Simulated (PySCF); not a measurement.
The aim was a calculation of H$_{2}$B, charge +1, singlet, geometry from GFN2-xTB (a state made from the parent by changing its charge) with HF/def2-SV(P) in PySCF.

Input for PySCF:
```python
from pyscf import gto, scf

mol = gto.Mole()
mol.atom = '''
    B     0.00000000    0.00000000    0.00000000
    H    -0.00000000   -0.00000000   -1.17535462
    H     0.00000000    0.00000000    1.17535462
'''
mol.basis = 'def2-sv(p)'
mol.charge = 1
mol.verbose = 3
mol.unit = 'Bohr'
mol.build()

mf = scf.RHF(mol)
mf.kernel()
```

What the program printed (banner, timings and long lists left out):

```
converged SCF energy = -24.4406407122568
```

**Question.** Diagnose this run.

**Answer.** unit='Bohr' was typed over coordinates in ångström. The run ends without an error, but with the wrong result: -24.44064 Eh against -25.44257 Eh for the correct input (628.7 kcal/mol). Signs: nuclear repulsion 8.93 Eh in place of 4.73 Eh. Mend: drop the unit.
```diff
 mol.charge = 1
-mol.unit = 'Bohr'
 mol.build()
```
